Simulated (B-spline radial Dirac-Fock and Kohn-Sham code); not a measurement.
## Mt⁴⁺: non-radiative channels of the N7 vacancy

System: the Mt⁴⁺ ion, 1s2 2s2 2p6 3s2 3p6 3d10 4s2 4p6 4d10 4f14 5s2 5p6 5d10 5f14 6s2 6p6 6d5 (predicted ground configuration).

Input file task.json (cfg lists n, l and occupation; rrms is the nuclear radius in fm):

```json
{"items": [{
  "Z": 109,
  "q": 4,
  "cfg": [[1, 0, 2], [2, 0, 2], [2, 1, 6], [3, 0, 2], [3, 1, 6], [3, 2, 10], [4, 0, 2], [4, 1, 6], [4, 2, 10], [4, 3, 14], [5, 0, 2], [5, 1, 6], [5, 2, 10], [5, 3, 14], [6, 0, 2], [6, 1, 6], [6, 2, 5]],
  "A": 277,
  "rrms": 6.0196,
  "do": ["binding", "quiet", "decay"],
  "holes": ["K", "L1", "L2", "L3", "M1", "M2", "M3", "M4", "M5", "N1", "N2", "N3", "N4", "N5", "N6", "N7"]
}]}
```

Run with: `python xray_run.py task.json out`

Calculated with a radial B-spline solver, using independent-particle radiative and Coulomb Auger rates from relativistic LDA hole-state orbitals, with Dirac-Fock energies. Kinetic energies are configuration averages from the vacuum level; the two-hole energies are estimated from single-hole states.

```
transition  kinetic energy (eV)  width (meV)  share (%)
   N7-O1O6                50.86         28.0        2.0
   N7-O1O7                55.94          115        8.2
   N7-O3O4                120.1         55.8        4.0
   N7-O3O5                147.5         94.9        6.7
   N7-O2O7                161.2         91.7        6.5
   N7-O4O5                300.7         13.1        0.9
   N7-O3O6                329.9         20.7        1.5
   N7-O3O7                335.5          157       11.1
   N7-O4O7                490.0          141       10.0
   N7-O5O7                517.0          180       12.8
   N7-O7P1                637.6         19.3        1.4
   N7-O7P2                676.3         18.0        1.3
   N7-O6O7                699.5          180       12.8
   N7-O7O7                704.8          187       13.3
   N7-O7P3                713.7         25.9        1.8
   N7-O7P5                762.0         11.2        0.8
```

The listed channels hold 95 % of the non-radiative rate. Summed by principal shells, of 1.41 eV in all: NOO 91.5 %, NOP 8.4 %.
